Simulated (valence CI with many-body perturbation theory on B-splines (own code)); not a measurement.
Values are calculated unless marked as measured or tabulated.
# Og CVI: input, log and results

Method: valence CI with perturbative core correlation (CI+MBPT): three valence electrons over a frozen Dirac-Fock core [Ne], radial functions for each j: 11 s, 11 p, 10 d, 8 f, 5 g, 2 h, with the one-electron correlation potential Σ1 (screened to all orders), the two-electron term Σ2, the three-electron term Σ3, Breit, model QED; selected single and double excitations, second order for the rest, scaled by the run's own slope (own B-spline code, finite nucleus).

Command, and the settings that its task file holds:

```sh
python run_cv.py task.json out
```

```
atom Og  Z=118  mass_number=295  rms_radius_fm=6.1352
core [Ne]
valence 3s2 3p1
avg = 1
basis = M
breit = 1
cap = 32000
capref = 2000
cscale = 1
de = 0.0
dress = 0
eps = 2e-08
extrap = 1
h = 0.27
hh = 1
l2 = 3
lcore = 6
maxit = 60
n2 = 5
natural = 1
nlev = 150
nno = [5, 5, 5, 4, 2, 1]
nroot = 36
nsp = [6, 6, 5, 4, 3, 1]
pt2 = 1
qed = 1
rpa = 1
s1 = 1
s2 = 1
s3 = 1
screen = 1
tol = 2e-05
whole = 1
```

It took 80 s on 1 thread of Arm Neoverse V1 (shared host).

Log. The first blocks belong to the next ion, which gives the ionisation energy. Fields: 2J, parity (1 odd), roots, reference size, generating configurations, candidates as configurations/state functions, variational space P, stored matrix elements, Davidson steps; e2 is the range of second-order energies in hartree. The first line gives the box (bohr), its intervals, the orbitals and the steps of their self-consistent field. Window is the range of levels sought, series limit the energy at which the first omitted orbital would enter, core excitation an estimate of the first excitation out of the core, left out the lowest levels not solved, and shifts from estimates the range by which levels moved from their first estimate, all in cm⁻¹.

```
rmax 1.8 intervals 54 orbitals 83 references ['3s2 3p', '3s2 3d', '3s 3p2', '3s 3p 3d', '3p3'] scf 2 t 0.8
2J=0 par=0 roots 2 ref 19 generators 2 cand 397/397 P 412/412 nnz 0 it 0
2J=0 par=0 roots 2 ref 19 generators 2 cand 4/4 P 414/414 nnz 0 it 0
   second order: generators 4 cand 2/2 e2 -0.00000 -0.00000
2J=0 par=1 roots 2 ref 16 generators 2 cand 345/345 P 344/344 nnz 0 it 0
2J=0 par=1 roots 2 ref 16 generators 2 cand 17/17 P 358/358 nnz 0 it 0
   second order: generators 2 cand 3/3 e2 -0.00000 -0.00000
2J=2 par=1 roots 2 ref 39 generators 3 cand 923/923 P 845/845 nnz 0 it 0
2J=2 par=1 roots 2 ref 39 generators 3 cand 117/117 P 919/919 nnz 0 it 0
   second order: generators 4 cand 43/43 e2 -0.00000 -0.00000
reference levels 1215, estimated 624, window 116947086 1/cm; series limit 158602763, core excitation 159897714
2J=1 par=1 roots 20 ref 87 generators 19 cand 6662/10012 P 4300/6399 nnz 4.2e+06 it 5
2J=1 par=1 roots 20 ref 87 generators 22 cand 6070/8906 P 7714/11911 nnz 1.3e+07 it 6
   second order: generators 33 cand 6781/10145 e2 -0.00001 -0.00000
2J=1 par=0 roots 18 ref 90 generators 19 cand 6718/10071 P 4336/6400 nnz 4.2e+06 it 5
2J=1 par=0 roots 18 ref 90 generators 21 cand 5375/7960 P 7502/11518 nnz 1.3e+07 it 6
   second order: generators 31 cand 3918/5402 e2 -0.00001 -0.00000
2J=3 par=1 roots 29 ref 139 generators 22 cand 11101/24146 P 3552/7248 nnz 6.2e+06 it 5
2J=3 par=1 roots 29 ref 139 generators 24 cand 10208/22076 P 8996/19860 nnz 3.7e+07 it 7
   second order: generators 36 cand 7287/15654 e2 -0.00003 -0.00000
2J=3 par=0 roots 25 ref 142 generators 20 cand 11107/24084 P 3579/7254 nnz 6.2e+06 it 5
2J=3 par=0 roots 25 ref 142 generators 24 cand 10176/22012 P 8837/19550 nnz 3.6e+07 it 6
   second order: generators 33 cand 6165/13095 e2 -0.00003 -0.00000
2J=5 par=0 roots 24 ref 149 generators 19 cand 13545/35118 P 3314/7261 nnz 6.4e+06 it 5
2J=5 par=0 roots 24 ref 149 generators 23 cand 12667/33046 P 9155/23226 nnz 5e+07 it 8
   second order: generators 34 cand 8113/20399 e2 -0.00003 -0.00000
2J=5 par=1 roots 25 ref 140 generators 16 cand 11056/28829 P 3205/7248 nnz 6.6e+06 it 5
2J=5 par=1 roots 25 ref 140 generators 19 cand 11427/28642 P 8743/21854 nnz 4.7e+07 it 6
   second order: generators 29 cand 8506/21729 e2 -0.00003 -0.00000
2J=7 par=1 roots 16 ref 112 generators 11 cand 8424/24183 P 2867/6397 nnz 5.2e+06 it 5
...
2J=9 par=0 roots 7 ref 78 generators 8 cand 4973/13877 P 5586/13675 nnz 2.4e+07 it 5
   second order: generators 11 cand 2345/6600 e2 -0.00002 -0.00000
2J=11 par=1 roots 3 ref 34 generators 3 cand 5291/14041 P 2805/6398 nnz 5.9e+06 it 4
2J=11 par=1 roots 3 ref 34 generators 5 cand 5098/14198 P 3968/9542 nnz 1.3e+07 it 4
   second order: generators 9 cand 5059/14082 e2 -0.00002 -0.00001
2J=11 par=0 roots 1 ref 35 generators 1 cand 1893/4823 P 2114/4677 nnz 4e+06 it 4
2J=11 par=0 roots 1 ref 35 generators 1 cand 1113/2681 P 2437/5521 nnz 5.8e+06 it 4
   second order: generators 2 cand 2564/6903 e2 -0.00001 -0.00001
left out: unestimated 141569725, estimated 123170438, shifts from estimates -11 to 38
operators 0.9
```

The Davidson iterations converged.

The last digits are not significant, and no measured levels were compared; by estimate large intervals hold to a few tenths of a per cent, small ones and those within an open d or f shell to about a per cent. The start configuration was taken from a lighter ion of the sequence.

| Property | Result |
| --- | --- |
| Valence energy | -2563.954 hartree |
| Ionisation energy | 22809 eV |
| Reference configurations for the orbitals | 3s2 3p, 3s2 3d, 3s 3p2, 3s 3p 3d, 3p3 |
| Radial orbitals | 83 |
| Box radius | 1.778 bohr |
| Largest variational space | 23226 |
| Lowest levels | (3s^2 3p1/2) J=1/2 0.00, (3s 3p1/2^2) J=1/2 23.75, (3s^2 3p3/2) J=3/2 303.42, (3s 3p1/2 3p3/2) J=3/2 [a] 322.48, (3s 3p1/2 3p3/2) J=5/2 324.95, (3s 3p1/2 3p3/2) J=3/2 [b] 327.36, (3s 3p1/2 3p3/2) J=1/2 329.00, (3s^2 3d3/2) J=3/2 335.14, (3s 3p1/2 3d3/2) J=3/2 [a] 349.80, (3p1/2^2 3p3/2) J=3/2 351.88, (3s 3p1/2 3d3/2) J=5/2 352.86, (3s 3p1/2 3d3/2) J=1/2 357.23, (3s 3p1/2 3d3/2) J=3/2 [b] 358.83, (3p1/2^2 3d3/2) J=3/2 379.15 Ry |

Levels are named by their leading jj configuration (3d3/2^4 stands for four electrons in 3d with j = 3/2), which in mixed levels can hold well under half, so a name can repeat and another be missing. Letters in brackets count levels of one name in rising energy.
